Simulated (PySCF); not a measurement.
PySCF job for selenium dioxide cation (O2Se), SMILES O=[Se]=O (connectivity only; charge and spin as stated), charge +1, multiplicity 2, PBE/def2-TZVPD. The structure is a stationary point at r2SCAN-D4/def2-TZVP. The spin state was assumed, not searched.

```python
import numpy as np
from pyscf import gto, scf, dft, lo
from pyscf.data import radii
from pyscf.prop.polarizability import uks as pol

mol = gto.M(
    atom='''
    O     0.00000000   -1.41577033    0.51854532
    Se    0.00000000   -0.00000000   -0.24402133
    O     0.00000000    1.41577034    0.51854532
    ''',
    basis='def2-TZVPD',
    charge=1,
    spin=1,
    max_memory=1600,
    verbose=4,
)
mf = dft.UKS(mol, xc='pbe').density_fit(auxbasis='def2-universal-jkfit')
mf.grids.level = 3
mf.conv_tol = 1e-10
mf.max_cycle = 100
mf.kernel()
fine, coarse = mf.grids, dft.Grids(mol).set(level=1).build(with_non0tab=True)
for _ in range(3):  # follow internal instabilities
    mf.grids = coarse
    mo, _, stable, _ = mf.stability(return_status=True, nroots=4)
    mf.grids = fine
    if stable:
        break
    mf.kernel(mf.make_rdm1(mo, mf.mo_occ))
mf.analyze()

# [left out here: the lines that compute and print the populations, bond orders and multipoles]
```

Program output:

```
[...]

 ** Mulliken spin pop alpha/beta on meta-lowdin orthogonal AOs **
 ** Mulliken Spin Density (per AO)  **
spin_pop of  0 O 1s       -0.00000
spin_pop of  0 O 2s       -0.00005
spin_pop of  0 O 3s       -0.00043
spin_pop of  0 O 4s        0.00052
spin_pop of  0 O 5s        0.00028
spin_pop of  0 O 6s        0.00003
spin_pop of  0 O 2px       0.00832
spin_pop of  0 O 2py       0.01547
spin_pop of  0 O 2pz       0.40480
spin_pop of  0 O 3px       0.00012
spin_pop of  0 O 3py       0.00074
spin_pop of  0 O 3pz       0.00070
spin_pop of  0 O 4px      -0.00006
spin_pop of  0 O 4py       0.00026
spin_pop of  0 O 4pz       0.00011
spin_pop of  0 O 5px      -0.00005
spin_pop of  0 O 5py      -0.00002
spin_pop of  0 O 5pz      -0.00000
spin_pop of  0 O 3dxy     -0.00006
spin_pop of  0 O 3dyz      0.00193
spin_pop of  0 O 3dz^2     0.00015
spin_pop of  0 O 3dxz     -0.00006
spin_pop of  0 O 3dx2-y2    0.00008
spin_pop of  0 O 4dxy     -0.00002
spin_pop of  0 O 4dyz      0.00048
spin_pop of  0 O 4dz^2     0.00013
spin_pop of  0 O 4dxz     -0.00004
spin_pop of  0 O 4dx2-y2   -0.00002
spin_pop of  0 O 5dxy      0.00000
spin_pop of  0 O 5dyz     -0.00000
spin_pop of  0 O 5dz^2     0.00003
spin_pop of  0 O 5dxz     -0.00001
spin_pop of  0 O 5dx2-y2   -0.00002
spin_pop of  0 O 4f-3      0.00001
spin_pop of  0 O 4f-2      0.00002
spin_pop of  0 O 4f-1      0.00004
spin_pop of  0 O 4f+0      0.00002
spin_pop of  0 O 4f+1      0.00000
spin_pop of  0 O 4f+2      0.00008
spin_pop of  0 O 4f+3     -0.00000
spin_pop of  1 Se 1s        0.00000
spin_pop of  1 Se 2s        0.00000
spin_pop of  1 Se 3s        0.00000
spin_pop of  1 Se 4s        0.10994
spin_pop of  1 Se 5s        0.00408
spin_pop of  1 Se 6s        0.00033
spin_pop of  1 Se 7s        0.00020
spin_pop of  1 Se 2px      -0.00000
spin_pop of  1 Se 2py      -0.00000
spin_pop of  1 Se 2pz       0.00000
spin_pop of  1 Se 3px      -0.00000
spin_pop of  1 Se 3py      -0.00000
spin_pop of  1 Se 3pz       0.00001
spin_pop of  1 Se 4px      -0.01478
spin_pop of  1 Se 4py      -0.03522
spin_pop of  1 Se 4pz       0.06033
spin_pop of  1 Se 5px       0.00001
spin_pop of  1 Se 5py      -0.00098
spin_pop of  1 Se 5pz       0.00081
spin_pop of  1 Se 6px      -0.00001
spin_pop of  1 Se 6py       0.00020
spin_pop of  1 Se 6pz       0.00041
spin_pop of  1 Se 7px       0.00000
spin_pop of  1 Se 7py      -0.00001
spin_pop of  1 Se 7pz       0.00004
spin_pop of  1 Se 3dxy      0.00000
spin_pop of  1 Se 3dyz     -0.00001
spin_pop of  1 Se 3dz^2     0.00002
spin_pop of  1 Se 3dxz     -0.00001
spin_pop of  1 Se 3dx2-y2    0.00011
spin_pop of  1 Se 4dxy     -0.00101
spin_pop of  1 Se 4dyz     -0.00112
spin_pop of  1 Se 4dz^2     0.00304
spin_pop of  1 Se 4dxz     -0.00055
spin_pop of  1 Se 4dx2-y2    0.00593
spin_pop of  1 Se 5dxy      0.00009
spin_pop of  1 Se 5dyz      0.00011
spin_pop of  1 Se 5dz^2     0.00058
spin_pop of  1 Se 5dxz      0.00000
spin_pop of  1 Se 5dx2-y2    0.00055
spin_pop of  1 Se 6dxy      0.00002
spin_pop of  1 Se 6dyz      0.00012
spin_pop of  1 Se 6dz^2     0.00002
spin_pop of  1 Se 6dxz     -0.00000
spin_pop of  1 Se 6dx2-y2    0.00010
spin_pop of  1 Se 7dxy      0.00000
spin_pop of  1 Se 7dyz      0.00002
spin_pop of  1 Se 7dz^2     0.00000
spin_pop of  1 Se 7dxz     -0.00000
spin_pop of  1 Se 7dx2-y2    0.00001
spin_pop of  1 Se 4f-3     -0.00008
spin_pop of  1 Se 4f-2     -0.00004
spin_pop of  1 Se 4f-1     -0.00020
spin_pop of  1 Se 4f+0     -0.00001
spin_pop of  1 Se 4f+1     -0.00000
spin_pop of  1 Se 4f+2     -0.00003
spin_pop of  1 Se 4f+3     -0.00009
spin_pop of  2 O 1s       -0.00000
spin_pop of  2 O 2s       -0.00005
spin_pop of  2 O 3s       -0.00043
spin_pop of  2 O 4s        0.00052
spin_pop of  2 O 5s        0.00028
spin_pop of  2 O 6s        0.00003
spin_pop of  2 O 2px       0.00832
spin_pop of  2 O 2py       0.01547
spin_pop of  2 O 2pz       0.40480
spin_pop of  2 O 3px       0.00012
spin_pop of  2 O 3py       0.00074
spin_pop of  2 O 3pz       0.00070
spin_pop of  2 O 4px      -0.00006
spin_pop of  2 O 4py       0.00026
spin_pop of  2 O 4pz       0.00011
spin_pop of  2 O 5px      -0.00005
spin_pop of  2 O 5py      -0.00002
spin_pop of  2 O 5pz      -0.00000
spin_pop of  2 O 3dxy     -0.00006
spin_pop of  2 O 3dyz      0.00193
spin_pop of  2 O 3dz^2     0.00015
spin_pop of  2 O 3dxz     -0.00006
spin_pop of  2 O 3dx2-y2    0.00008
spin_pop of  2 O 4dxy     -0.00002
spin_pop of  2 O 4dyz      0.00048
spin_pop of  2 O 4dz^2     0.00013
spin_pop of  2 O 4dxz     -0.00004
spin_pop of  2 O 4dx2-y2   -0.00002
spin_pop of  2 O 5dxy      0.00000
spin_pop of  2 O 5dyz     -0.00000
spin_pop of  2 O 5dz^2     0.00003
spin_pop of  2 O 5dxz     -0.00001
spin_pop of  2 O 5dx2-y2   -0.00002
spin_pop of  2 O 4f-3      0.00001
spin_pop of  2 O 4f-2      0.00002
spin_pop of  2 O 4f-1      0.00004
spin_pop of  2 O 4f+0      0.00002
spin_pop of  2 O 4f+1      0.00000
spin_pop of  2 O 4f+2      0.00008
spin_pop of  2 O 4f+3     -0.00000
 ** Mulliken Spin Density (per atom)  **
spin density of  0 O =      0.43350
spin density of  1 Se =      0.13300
spin density of  2 O =      0.43350
 ** Mulliken pop alpha/beta on meta-lowdin orthogonal AOs **
 ** Mulliken pop       alpha | beta **
pop of  0 O 1s        0.99997 | 0.99997
pop of  0 O 2s        0.92866 | 0.92871
pop of  0 O 3s        0.00231 | 0.00274
pop of  0 O 4s        0.00112 | 0.00060
pop of  0 O 5s        0.00044 | 0.00016
pop of  0 O 6s        0.00013 | 0.00009
pop of  0 O 2px       0.75839 | 0.75007
pop of  0 O 2py       0.75044 | 0.73496
pop of  0 O 2pz       0.91047 | 0.50567
pop of  0 O 3px       0.00220 | 0.00207
pop of  0 O 3py       0.00176 | 0.00103
pop of  0 O 3pz       0.00213 | 0.00143
pop of  0 O 4px       0.00081 | 0.00086
pop of  0 O 4py       0.00091 | 0.00065
pop of  0 O 4pz       0.00076 | 0.00065
pop of  0 O 5px       0.00043 | 0.00048
pop of  0 O 5py       0.00041 | 0.00043
pop of  0 O 5pz       0.00040 | 0.00041
pop of  0 O 3dxy      0.00256 | 0.00263
pop of  0 O 3dyz      0.00446 | 0.00253
pop of  0 O 3dz^2     0.00196 | 0.00181
pop of  0 O 3dxz      0.00075 | 0.00081
pop of  0 O 3dx2-y2    0.00336 | 0.00328
pop of  0 O 4dxy      0.00046 | 0.00048
pop of  0 O 4dyz      0.00104 | 0.00056
pop of  0 O 4dz^2     0.00050 | 0.00037
pop of  0 O 4dxz      0.00024 | 0.00028
pop of  0 O 4dx2-y2    0.00078 | 0.00081
pop of  0 O 5dxy      0.00004 | 0.00004
pop of  0 O 5dyz      0.00017 | 0.00017
pop of  0 O 5dz^2     0.00012 | 0.00009
pop of  0 O 5dxz      0.00008 | 0.00009
pop of  0 O 5dx2-y2    0.00016 | 0.00018
pop of  0 O 4f-3      0.00010 | 0.00009
pop of  0 O 4f-2      0.00008 | 0.00007
pop of  0 O 4f-1      0.00014 | 0.00011
pop of  0 O 4f+0      0.00007 | 0.00005
pop of  0 O 4f+1      0.00000 | 0.00000
pop of  0 O 4f+2      0.00019 | 0.00010
pop of  0 O 4f+3      0.00008 | 0.00008
pop of  1 Se 1s        0.99998 | 0.99998
pop of  1 Se 2s        0.99979 | 0.99979
pop of  1 Se 3s        0.99930 | 0.99930
pop of  1 Se 4s        0.87239 | 0.76244
pop of  1 Se 5s        0.00899 | 0.00491
pop of  1 Se 6s        0.00086 | 0.00053
pop of  1 Se 7s        0.00080 | 0.00061
pop of  1 Se 2px       0.99999 | 0.99999
pop of  1 Se 2py       0.99999 | 0.99999
pop of  1 Se 2pz       0.99999 | 0.99999
pop of  1 Se 3px       0.99986 | 0.99986
pop of  1 Se 3py       0.99987 | 0.99987
pop of  1 Se 3pz       0.99988 | 0.99987
pop of  1 Se 4px       0.44275 | 0.45753
pop of  1 Se 4py       0.31760 | 0.35282
pop of  1 Se 4pz       0.52434 | 0.46401
pop of  1 Se 5px       0.01067 | 0.01067
pop of  1 Se 5py       0.00897 | 0.00994
pop of  1 Se 5pz       0.01123 | 0.01042
pop of  1 Se 6px       0.00030 | 0.00030
pop of  1 Se 6py       0.00474 | 0.00454
pop of  1 Se 6pz       0.00125 | 0.00084
pop of  1 Se 7px       0.00012 | 0.00012
pop of  1 Se 7py       0.00010 | 0.00010
pop of  1 Se 7pz       0.00012 | 0.00008
pop of  1 Se 3dxy      0.99992 | 0.99992
pop of  1 Se 3dyz      0.99987 | 0.99988
pop of  1 Se 3dz^2     0.99993 | 0.99991
pop of  1 Se 3dxz      0.99993 | 0.99994
pop of  1 Se 3dx2-y2    0.99987 | 0.99976
pop of  1 Se 4dxy      0.00993 | 0.01094
pop of  1 Se 4dyz      0.00503 | 0.00615
pop of  1 Se 4dz^2     0.00588 | 0.00283
pop of  1 Se 4dxz      0.00157 | 0.00211
pop of  1 Se 4dx2-y2    0.00702 | 0.00109
pop of  1 Se 5dxy      0.00109 | 0.00100
pop of  1 Se 5dyz      0.00091 | 0.00080
pop of  1 Se 5dz^2     0.00079 | 0.00021
pop of  1 Se 5dxz      0.00009 | 0.00008
pop of  1 Se 5dx2-y2    0.00081 | 0.00026
pop of  1 Se 6dxy      0.00020 | 0.00018
pop of  1 Se 6dyz      0.00058 | 0.00045
pop of  1 Se 6dz^2     0.00006 | 0.00004
pop of  1 Se 6dxz      0.00001 | 0.00001
pop of  1 Se 6dx2-y2    0.00023 | 0.00012
pop of  1 Se 7dxy      0.00002 | 0.00001
pop of  1 Se 7dyz      0.00005 | 0.00003
pop of  1 Se 7dz^2     0.00001 | 0.00001
pop of  1 Se 7dxz      0.00000 | 0.00000
pop of  1 Se 7dx2-y2    0.00004 | 0.00004
pop of  1 Se 4f-3      0.00066 | 0.00074
pop of  1 Se 4f-2      0.00058 | 0.00062
pop of  1 Se 4f-1      0.00129 | 0.00149
pop of  1 Se 4f+0      0.00017 | 0.00018
pop of  1 Se 4f+1      0.00000 | 0.00000
pop of  1 Se 4f+2      0.00065 | 0.00068
pop of  1 Se 4f+3      0.00072 | 0.00080
pop of  2 O 1s        0.99997 | 0.99997
pop of  2 O 2s        0.92866 | 0.92871
pop of  2 O 3s        0.00231 | 0.00274
pop of  2 O 4s        0.00112 | 0.00060
pop of  2 O 5s        0.00044 | 0.00016
pop of  2 O 6s        0.00013 | 0.00009
pop of  2 O 2px       0.75839 | 0.75007
pop of  2 O 2py       0.75044 | 0.73496
pop of  2 O 2pz       0.91047 | 0.50567
pop of  2 O 3px       0.00220 | 0.00207
pop of  2 O 3py       0.00176 | 0.00103
pop of  2 O 3pz       0.00213 | 0.00143
pop of  2 O 4px       0.00081 | 0.00086
pop of  2 O 4py       0.00091 | 0.00065
pop of  2 O 4pz       0.00076 | 0.00065
pop of  2 O 5px       0.00043 | 0.00048
pop of  2 O 5py       0.00041 | 0.00043
pop of  2 O 5pz       0.00040 | 0.00041
pop of  2 O 3dxy      0.00256 | 0.00263
pop of  2 O 3dyz      0.00446 | 0.00253
pop of  2 O 3dz^2     0.00196 | 0.00181
pop of  2 O 3dxz      0.00075 | 0.00081
pop of  2 O 3dx2-y2    0.00336 | 0.00328
pop of  2 O 4dxy      0.00046 | 0.00048
pop of  2 O 4dyz      0.00104 | 0.00056
pop of  2 O 4dz^2     0.00050 | 0.00037
pop of  2 O 4dxz      0.00024 | 0.00028
pop of  2 O 4dx2-y2    0.00078 | 0.00081
pop of  2 O 5dxy      0.00004 | 0.00004
pop of  2 O 5dyz      0.00017 | 0.00017
pop of  2 O 5dz^2     0.00012 | 0.00009
pop of  2 O 5dxz      0.00008 | 0.00009
pop of  2 O 5dx2-y2    0.00016 | 0.00018
pop of  2 O 4f-3      0.00010 | 0.00009
pop of  2 O 4f-2      0.00008 | 0.00007
pop of  2 O 4f-1      0.00014 | 0.00011
pop of  2 O 4f+0      0.00007 | 0.00005
pop of  2 O 4f+1      0.00000 | 0.00000
pop of  2 O 4f+2      0.00019 | 0.00010
pop of  2 O 4f+3      0.00008 | 0.00008
In total            25.00000 | 24.00000
 [note: PySCF takes these on meta-Lowdin orbitals]
 ** Mulliken atomic charges   ( Nelec_alpha | Nelec_beta ) **
charge of  0O =     -0.32470  (     4.37910      3.94560 )
charge of  1Se =      1.64940  (    16.24180     16.10880 )
charge of  2O =     -0.32470  (     4.37910      3.94560 )

WARN: System has nonzero charge 1; the dipole moment is origin-dependent.
Location of origin: [0. 0. 0.]

Dipole moment(X, Y, Z, Debye): -0.00000, -0.00000, -1.35839
Mulliken charges [-0.1059  1.2118 -0.1059] spin [0.4316 0.1367 0.4316]
lowdin charges [-0.2523  1.5047 -0.2523] spin [0.4062 0.1876 0.4062]
meta_lowdin charges [-0.3247  1.6494 -0.3247] spin [0.4335 0.133  0.4335]
bond order O1-Se2: Mayer 1.776, Wiberg (Lowdin) 2.773
bond order O1-O3: Mayer 0.412, Wiberg (Lowdin) 0.736
bond order Se2-O3: Mayer 1.776, Wiberg (Lowdin) 2.773
dipole / D [-0.     -0.     -1.3584] traceless quadrupole (Buckingham) / D A [[ 0.4446  0.     -0.    ]
 [ 0.     -1.3819 -0.    ]
 [-0.     -0.      0.9372]]
ESP charges [-0.0363  1.0726 -0.0363]
Isotropic polarizability 28.0201439769
Polarizability anisotropy 22.5248259913
```

Self-consistency was reached.
